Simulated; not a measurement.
Results of a calculation; reference values are marked as such.
Species: Es76+. Configuration: [Ar] 3d4 4p1 (not the ground configuration). Level of theory: scalar-relativistic Kohn-Sham, exchange-only B88, spin-unpolarised, spherical densities, finite nucleus; Fermi nuclear charge, rms radius 5.85 fm (estimated from 0.836 A^(1/3) + 0.57 fm) (a radial shooting solver on a logarithmic mesh with Libxc functionals).

Local quantities along the radius. ELF = 1/(1 + alpha^2) is the electron localisation function; alpha = (tau - tau_W)/tau_unif compares the Pauli kinetic energy density with that of the uniform gas; s = |grad rho|/(2 (3 pi^2)^(1/3) rho^(4/3)) is the reduced gradient. tau is taken from the large components.

r (bohr),ELF,alpha,s
0.001151,1.000,0.02135,0.8921
0.001298,0.999,0.02309,0.8496
0.001463,0.999,0.02515,0.8124
0.001637,0.999,0.02744,0.7821
0.001845,0.999,0.03036,0.7543
0.002064,0.999,0.03366,0.7324
0.002327,0.999,0.03797,0.7133
0.002624,0.998,0.04332,0.6985
0.002935,0.998,0.04955,0.6884
0.003309,0.997,0.05800,0.6816
0.003731,0.995,0.06891,0.6790
0.004173,0.993,0.08216,0.6801
0.004705,0.990,0.1009,0.6853
0.005263,0.985,0.1243,0.6936
0.005934,0.976,0.1585,0.7058
0.00669,0.959,0.2061,0.7209
0.007483,0.933,0.2678,0.7362
0.008437,0.885,0.3602,0.7516
0.009437,0.813,0.4791,0.7614
0.01064,0.703,0.6499,0.7611
0.012,0.572,0.8655,0.7415
0.01342,0.458,1.088,0.6983
0.01513,0.373,1.296,0.6222
0.01706,0.339,1.396,0.5232
0.01908,0.354,1.350,0.4285
0.02151,0.419,1.177,0.3481
0.02406,0.514,0.9717,0.3062
0.02713,0.627,0.7717,0.2987
0.03059,0.719,0.6259,0.3231
0.03421,0.772,0.5440,0.3669
0.03858,0.792,0.5131,0.4301
0.04349,0.769,0.5484,0.5040
0.04865,0.694,0.6644,0.5739
0.05485,0.540,0.9225,0.6283
0.06135,0.371,1.303,0.6238
0.06917,0.259,1.691,0.5240
0.07799,0.260,1.688,0.3642
0.08724,0.364,1.321,0.2605
0.09836,0.550,0.9051,0.2517
0.11,0.695,0.6619,0.3183
0.124,0.773,0.5423,0.4390
0.1399,0.781,0.5296,0.6002
0.1564,0.724,0.6169,0.7908
0.1764,0.558,0.8892,1.041
0.1989,0.300,1.526,1.309
0.2224,0.133,2.551,1.502
0.2508,0.075,3.508,1.600
0.2805,0.075,3.507,1.746
0.3163,0.096,3.069,2.215
0.3566,0.096,3.064,3.206
0.3989,0.062,3.906,4.889
0.4497,0.022,6.639,8.246
0.5071,0.005,14.52,15.06
0.5672,0.001,37.45,28.74
0.6395,0.000,131.2,63.69
0.7153,0.000,537.8,149.5

On this mesh the ELF has minima near r = 0.017, 0.069 bohr, which separate the shells, and maxima near 0.039 (0.79), 0.14 (0.78).

Self-consistent cycle (total energy in hartree, residual of the potential): 1: -27027.79583, 2e+02; 2: -27060.55485, 1e+02; 3: -27080.49906, 8e-01; 4: -27080.71706, 4e-01; 5: -27080.67266, 2e-03; 6: -27080.67259, 4e-05; 7: -27080.67260, 8e-06; 8: -27080.67260, 4e-06; 9: -27080.67260, 2e-06; 10: -27080.67260, 1e-06; 11: -27080.67260, 5e-07; 12: -27080.67260, 1e-09.

Cost: the run behind this needed 0.07 s of wall time on one thread (processor not recorded).
